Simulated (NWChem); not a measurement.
CH4BClF2O; SMILES of its parts CO.B(Cl)(F)F

```xyz
10

B      0.4880    -0.3165     0.0649
F      0.7461    -0.0181     1.3610
F      1.5731    -0.6296    -0.6772
Cl    -0.9894    -1.3388    -0.1927
C     -0.8551     1.9871     0.0807
O      0.0859     1.1558    -0.6049
H     -0.4591     2.3019     1.0557
H     -1.7482     1.3677     0.2226
H     -1.0947     2.8505    -0.5529
H      0.9148     1.6173    -0.8010
```
Atoms are numbered in this order, from 1.

Level: PBE0/def2-SVP (NWChem), optimised geometry, unscaled harmonic frequencies. 

Problem. List the harmonic frequencies with IR intensities, and the thermochemistry.

Solution. 
| frequency (cm⁻¹) | IR intensity (km/mol) |
|---|---|
| 84 | 2.2 |
| 162 | 2.3 |
| 177 | 1.3 |
| 270 | 6.9 |
| 297 | 4.0 |
| 365 | 6.3 |
| 404 | 7.7 |
| 464 | 26.4 |
| 572 | 127.0 |
| 589 | 169.4 |
| 740 | 215.2 |
| 1050 | 75.3 |
| 1095 | 119.5 |
| 1151 | 265.0 |
| 1183 | 1.9 |
| 1295 | 202.4 |
| 1361 | 156.1 |
| 1452 | 2.6 |
| 1470 | 5.6 |
| 1483 | 15.0 |
| 3086 | 18.8 |
| 3202 | 4.9 |
| 3222 | 0.1 |
| 3818 | 135.4 |

```
Item                                                                                Value
-----------------------------------------------------------------------  ----------------
zero-point energy                                                           41.4 kcal/mol
thermal correction to the enthalpy at 298.15 K (with zero-point energy)     46.5 kcal/mol
heat capacity Cv                                                         23.9 cal/(mol K)
entropy at 298.15 K and 1 atm (symmetry number 1)                        83.7 cal/(mol K)
dipole moment                                                                      5.72 D
```

Rigid rotor and harmonic oscillator; modes under 100 cm⁻¹ make the entropy uncertain.
